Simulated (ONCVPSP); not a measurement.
**BLYP ONCV dataset for Po, scalar-relativistic all-electron reference.**

Po (Z = 84), optimised norm-conserving Vanderbilt (ONCV), made with ONCVPSP 4.0.1 (BLYP, scalar-relativistic). Core [Xe] 4f14 5d10, reference 6s2 6p4. Waves: 6s: rc 1.65 bohr, ncon 4, nbas 8, qcut 4.8 1/bohr, 1 projector; 6p: rc 2.50 bohr, ncon 5, nbas 9, qcut 2.7 1/bohr, 2 projectors, debl 0.7 Ha; d scattering state at 0.4 Ha: rc 2.70 bohr, ncon 4, nbas 7, qcut 3.3 1/bohr, 2 projectors, debl 1.3 Ha. Local part: polynomial inside 1.50 bohr (lpopt 5, dvloc0 0 Ha). Core correction: none.

All-electron outer shells of the reference configuration (BLYP, scalar-relativistic, ld1.x):

```csv
shell,level (eV),outermost node (bohr),outermost maximum (bohr)
5p,-105.95,0.47,0.83
5d,-32.99,0.50,0.99
6s,-16.80,0.96,1.79
6p,-5.48,1.11,2.30
```

(1) Is a potential produced?

Answers

(1) No. ONCVPSP 4.0.1 stopped with "ERROR pspot: first pseudo wave function has node, program will stop": the optimised pseudo-wave of the first projector has a node, so the radial equation cannot be inverted for a potential. It happened in the s channel.

Cost: the ONCVPSP run behind this lasted 0.31 s of wall time on one thread (processor not recorded).
